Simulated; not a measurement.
The structure below was handed to an optimiser as a first guess. Al(Me)(OiPr) (intended: SMILES [CH3][Al][O]C(C)C), bond C2-H4 stretched by 0.9 A.

```xyz
16

Al     0.5872     0.0969     1.8886
C     -0.0709     1.4021     3.3187
H     -0.5193     0.8797     4.1667
H     -1.4267     2.6889     2.6265
H      0.7677     1.9889     3.7058
O      0.1336    -0.1271     0.3127
C     -0.2484    -0.3098    -1.0248
C     -0.4952    -1.7917    -1.2905
C      0.8306     0.2453    -1.9509
H     -1.1834     0.2479    -1.1847
H      0.4182    -2.3548    -1.1082
H     -0.8118    -1.9461    -2.3194
H     -1.2693    -2.1634    -0.6222
H      0.9907     1.3006    -1.7419
H      1.7655    -0.2886    -1.7852
H      0.5318     0.1316    -2.9915
```
Charge 0, spin multiplicity 2.

Q: What does the optimisation end at, by PBE0/def2-TZVP, unrestricted?

A: After 49 energy evaluations the energy has fallen by 80.9 kcal/mol and the intended bonds are there. Against the start: Newly counted as bonds: C2–H4 (1.99 → 1.09 Å). The end point (C1): very flat minimum (lowest mode 10i cm⁻¹; its symmetry is not resolved).

Final geometry:
```xyz
16

Al     0.7621     0.5949     1.4962
C     -0.0732     1.3329     3.1192
H     -0.8019     0.6141     3.5074
H     -0.6118     2.2506     2.8627
H      0.6503     1.5565     3.9045
O     -0.3168     0.2985     0.2232
C     -0.3802    -0.2076    -1.0821
C     -0.4840    -1.7221    -1.0539
C      0.7955     0.2629    -1.9201
H     -1.3018     0.1895    -1.5312
H      0.4306    -2.1572    -0.6391
H     -0.6282    -2.1238    -2.0601
H     -1.3262    -2.0342    -0.4335
H      0.8503     1.3538    -1.9263
H      1.7340    -0.1274    -1.5141
H      0.7015    -0.0810    -2.9533
```

At the end point <S²> = 0.75. Bonds are judged by distance (1.2 times the sum of covalent radii, 1.32 for bridging hydrogen, 1.5 where pieces are held stiffly; atoms across a flat four-ring of two O, N, S or halogen bridges, and doubly bridged s-block atoms, are not joined).
